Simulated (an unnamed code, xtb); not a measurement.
Isomers of C3H7NSi in order of energy

7 gas-phase structures of C3H7NSi, from a drawn sample of its isomers (lower ones may exist). Each was relaxed with GFN2-xTB; where two conformers were screened, the lower at r2SCAN-D4/def2-SVP is listed:

A. `C[C@H]([SiH3])C#N`, a singlet
B. `C1=NC[SiH2]C1`, a singlet
C. `C#CCN[SiH3]`, a singlet
D. `C=C/C=N/[SiH3]`, a singlet
E. `CC#C[SiH2]N`, a singlet
F. `C1=N[SiH2]CC1`, a singlet
G. `C[C@@H]1C=N[SiH2]1`, a singlet

Task: Estimate their order in r2SCAN-D4/def2-SVP energy at these geometries, lowest first.

Result: Calculated order at r2SCAN-D4/def2-SVP: F (0.000), B (0.518), A (0.595), E (0.709), D (0.967), G (1.052), C (2.000) eV.

Energies above the lowest of each column, in eV; the last columns are at B3LYP-D3(BJ)/def2-SVP geometries and were run for some of them only (a dash: not run or not comparable):

```tsv
structure	GFN2-xTB	HF/STO-3G	r2SCAN-D4/def2-SVP	B3LYP-D3(BJ)/def2-SVP	CCSD(T)/def2-SVP + ΔMP2/def2-TZVPP
F	0.000	0.000	0.000	0.000	0.000
B	0.633	0.417	0.518	0.562	0.642
A	0.814	0.518	0.595	0.493	0.461
E	1.106	1.665	0.709	0.694	–
D	0.697	2.421	0.967	–	–
G	1.039	1.314	1.052	–	–
C	1.226	2.827	2.000	–	–
```

Every level run on F puts it lowest or level with the lowest. CCSD(T)/def2-SVP + ΔMP2/def2-TZVPP orders those it was run on as F (0.000), A (0.461), B (0.642) eV. Flexible structures stand in one conformer each, not always the lowest. Frequencies (B3LYP-D3(BJ)/def2-SVP) were run for A, B, F alone. The ΔMP2 step shifts differences by up to 0.208 eV, which makes them less sure. ΔMP2 is the change of the MP2 energy from the smaller to the larger basis.

Over these structures GFN2-xTB departs from r2SCAN-D4/def2-SVP by 0.272 eV on average once a common shift is removed. The r2SCAN-D4/def2-SVP energy: about 1.9 s on a shared host (unnamed code, xtb 6.7.1).

Hardware for the timed runs behind this: 2 threads of Intel Xeon at 2.7 GHz. The machines were shared with other jobs. The unnamed code was a development build.
